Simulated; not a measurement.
Input:

Input:
```yaml
crystal:
  periodic: [false, false, false]
  atoms:
    - {symbol: Ca, position_ang: [-0.00000000, -0.00000000, -0.64726545]}
    - {symbol: O, position_ang: [0.00000000, 0.00000000, 1.33220972]}
    - {symbol: H, position_ang: [0.00000000, 0.00000000, 2.28763111]}
basis:
  gaussian:
    orbitals: def2-TZVP
hamiltonian:
  xc: {name: SVWN5}
magnetization: {spin_polarized: true, initial_magnetization: 1}
relax: {f_tol: 0.003, max_steps: 100}
```

### Question
Which total energy does the run end on?

### Answer
-751.10390 Eh (SVWN5/def2-TZVP). The basis has 73 functions.
